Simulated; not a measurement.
Molecule: sum formula H$_{4}$OF (charge +1, singlet). It need not be the lowest isomer of its formula. 
Coordinates optimised at B3LYP-D3(BJ)/def2-TZVP:
```
O
H 1 0.9764
H 1 0.9764 2 111.92
H 1 1.0243 2 113.75 3 -130.65
F 4 1.4673 2 145.64 1 -172.76
H 5 0.9371 4 131.27 2 -121.19
```
Charge +1, spin multiplicity 1.

Basis-set convergence of Hartree-Fock and CCSD(T) correlation energies (hartree) with the program. Valence correlation only, unless marked. No spin-orbit coupling. No relativistic terms.

| basis | functions | E(HF) | E(corr, CCSD(T)) |
|---|---|---|---|
| def2-SVP | 48 | -176.20811 | -0.42918 |
| def2-TZVPP | 118 | -176.43319 | -0.55521 |
| def2-QZVPP | 234 | -176.44127 | -0.59911 |

Extrapolating the two largest sets (X = 3 and 4) as X^-3: E(corr) = (64·(-0.59911) - 27·(-0.55521))/37 = -0.6311 Eh, an estimate of the basis-set limit. The largest set recovers 94.9 % of it, the smallest 68.0 %.
